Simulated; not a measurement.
`C=[CH][Al]([F])[F]`, charge 0, multiplicity 1.

Task: Give a relaxed structure at PBE0-D4/def2-TZVP (the Gaussian-basis code of the program). (Best estimate.)

Result: The calculation gave: 
Z-matrix (Å, degrees):
```
C
C 1 1.335
H 1 1.087 2 122.1
H 1 1.088 2 122.3 3 180.0
Al 2 1.916 1 120.5 3 0.0
H 2 1.089 1 117.7 3 -180.0
F 5 1.643 2 119.7 1 -0.0
F 5 1.642 2 122.8 1 180.0
```
Point group Cs.

Wall times of runs on this molecule (8 atoms): PBE0-D4/def2-TZVP relaxation, 22 s; PBE0-D4/def2-TZVP vibrational analysis, 1.9 min. They ran on 2 threads (processor not recorded). The program was a development build.
